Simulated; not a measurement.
Reactions of `NB(F)S`.

Calculated with an electronic-structure code (gas phase, PBE0-D4/def2-TZVP geometries, no zero-point term in ΔE). CBS: MP2 limit from def2 TZ/QZ plus the TZ coupled-cluster correction, frozen cores. Small cases extrapolate CCSD(T) itself. DFT in def2-TZVPP. Elements past krypton have def2 core potentials. For Te outer-core shells are correlated without core-valence functions, which leaves a few kJ/mol of doubt a bond. Each species was taken in one conformer, which may not be the lowest.

| reaction | CCSD(T)/CBS(def2) (kJ/mol) |
| --- | --- |
| `NB(F)S` + dimethylamine → `CN(C)B(F)S` + NH₃ | -17 |
| `NB(F)S` + H–F → `FB(F)S` + NH₃ | ? |
| `NB(F)S` + H₂Te → `NB(F)[TeH]` + H₂S | 15 |
| `NB(F)S` + NH₃ → `NB(N)S` + H–F | 47 |
| `NB(F)S` + H₂S → `NB(S)S` + H–F | 68 |
| `NB(F)S` + CH₃NH₂ → `CNB(F)S` + NH₃ | ? |
| `NB(F)S` + HCl → `FB(S)Cl` + NH₃ | 27 |
| `NB(F)S` + CH₃SH → `CSB(N)F` + H₂S | ? |
| `NB(F)S` + CH₃OH → `COB(N)S` + H–F | 16 |
| `NB(F)S` + CH₃OH → `COB(F)S` + NH₃ | -25 |

**Question.** Fill in the missing values. (Best estimate.)

**Answer.** The program gave: `NB(F)S` + H–F → `FB(F)S` + NH₃: -29.2 kJ/mol; `NB(F)S` + CH₃NH₂ → `CNB(F)S` + NH₃: -11.1 kJ/mol; `NB(F)S` + CH₃SH → `CSB(N)F` + H₂S: -2.9 kJ/mol.

Largest T1 diagnostic: 0.013, for `FB(F)S`.

Extrapolated directly: `NB(F)S` + H–F → `FB(F)S` + NH₃; `NB(F)S` + H₂S → `NB(S)S` + H–F; `NB(F)S` + CH₃OH → `COB(F)S` + NH₃.

Wall-clock times of runs on species here (2 to 13 atoms): PBE0-D4/def2-TZVPP single point (20 runs), 0.15 to 4.2 s each on 2 to 4 threads, plus one NVIDIA H100 GPU for one of the runs; PBE0-D4/def2-TZVP vibrational analysis (15 runs), 1.2 s to 2.3 min each on 2 to 4 threads. They ran on various AMD EPYC, Arm Neoverse and Intel Xeon processors (where recorded). Some hosts and some GPUs were shared, so the times are rough. The program was a development build.
